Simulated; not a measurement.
Input (PBE0/def2-TZVP):

Input:
```yaml
crystal:
  periodic: [false, false, false]
  atoms:
    - {symbol: C, position_ang: [-1.20549120, -0.27413528, -0.01142588]}
    - {symbol: C, position_ang: [0.10214563, 0.02322847, 0.00096816]}
    - {symbol: C, position_ang: [1.29544689, 0.29459169, 0.01227850]}
    - {symbol: H, position_ang: [-1.60592350, -1.04784115, 0.64194216]}
    - {symbol: H, position_ang: [-1.88926277, 0.25301671, -0.67507022]}
    - {symbol: H, position_ang: [2.34257840, 0.53271512, 0.02220342]}
basis:
  gaussian:
    orbitals: def2-TZVP
hamiltonian:
  xc: {name: PBE0}
total_charge: 1
relax: {f_tol: 0.003, max_steps: 100}
```

Output:

```
Functional definition: PBE0
integrals: 0.02 GiB planned
672 factors; their error is unknown
mean field: 0.28 GiB planned
mean field evaluation 1: about -3138.2636 eV, gradient 5.4e1 eV
mean field evaluation 2: about -3137.8341 eV, gradient 5.2e1 eV
mean field evaluation 4: about -3144.8642 eV, gradient 6.4e0 eV
mean field evaluation 8: about -3144.9763 eV, gradient 1.6e-1 eV
mean field evaluation 16: about -3144.9697 eV, gradient 5.9e-5 eV
mean field -3144.96974172 eV, -115.5755062711 hartree, gradient 5.9e-5 eV, S^2 0.000000; 0 other end points of the search recorded, 0 dependent functions left out
the calculation of the forces begins
reference -3144.96976533 eV, -115.5755071389 hartree; 10, 10 occupied and 101, 101 virtual orbitals, 672 factors
relax step   1: F+E_penalty+E_count = -3144.96974172 eV  Δ(F+E_penalty+E_count) = +0.000e0 eV  max|allowed force component| = 1.035e-1 eV/Å  Δτ_max = 0.0000 Å  (29 SCF iters, accepted)
these checks for a lower state are left out or cut short: starts, cluster_reference, orbital_swaps, neighbouring_geometries, increment
integrals: 0.02 GiB planned
672 factors; their error is unknown
mean field: 0.28 GiB planned
mean field -3144.96998457 eV, -115.5755151958 hartree, gradient 1.0e-5 eV, S^2 0.000000; 0 other end points of the search recorded, 0 dependent functions left out
the calculation of the forces begins
reference -3144.97000820 eV, -115.5755160640 hartree; 10, 10 occupied and 101, 101 virtual orbitals, 672 factors
relax step   2: F+E_penalty+E_count = -3144.96998457 eV  Δ(F+E_penalty+E_count) = -2.429e-4 eV  max|allowed force component| = 2.469e-2 eV/Å  Δτ_max = 0.0016 Å  (34 SCF iters, accepted)
these checks for a lower state are left out or cut short: starts, cluster_reference, orbital_swaps, neighbouring_geometries, increment
integrals: 0.02 GiB planned
672 factors; their error is unknown
mean field: 0.28 GiB planned
mean field evaluation 32: about -3144.9700 eV, gradient 1.0e-5 eV
mean field -3144.97000250 eV, -115.5755158548 hartree, gradient 1.0e-5 eV, S^2 0.000000; 0 other end points of the search recorded, 0 dependent functions left out
the calculation of the forces begins
reference -3144.97002613 eV, -115.5755167231 hartree; 10, 10 occupied and 101, 101 virtual orbitals, 672 factors
relax step   3: F+E_penalty+E_count = -3144.97000250 eV  Δ(F+E_penalty+E_count) = -1.793e-5 eV  max|allowed force component| = 2.102e-3 eV/Å  Δτ_max = 0.0007 Å  (34 SCF iters, accepted)
integrals: 0.02 GiB planned
672 factors; their error is unknown
mean field: 0.28 GiB planned
mean field -3144.97000250 eV, -115.5755158548 hartree, gradient 1.0e-5 eV, S^2 0.000000; 1 other end points of the search recorded, 0 dependent functions left out
the calculation of the forces begins
reference -3144.97002613 eV, -115.5755167231 hartree; 10, 10 occupied and 101, 101 virtual orbitals, 672 factors
Total energy: -3144.97002613 eV, -115.5755167231 hartree
Atom 0 at    -1.205444    -0.274125    -0.011425 Å, force    -0.002102    -0.000478    -0.000020 eV/Å
Atom 1 at     0.100960     0.022959     0.000957 Å, force     0.001477     0.000336     0.000014 eV/Å
Atom 2 at     1.294557     0.294389     0.012270 Å, force    -0.000966    -0.000220    -0.000009 eV/Å
Atom 3 at    -1.605187    -1.049307     0.643521 Å, force     0.000841     0.000061     0.000134 eV/Å
Atom 4 at    -1.889204     0.254663    -0.676642 Å, force     0.000787     0.000310    -0.000118 eV/Å
Atom 5 at     2.343811     0.532996     0.022215 Å, force    -0.000036    -0.000008    -0.000000 eV/Å
Dipole moment:    -0.087993    -0.020010    -0.000834 e Å
```
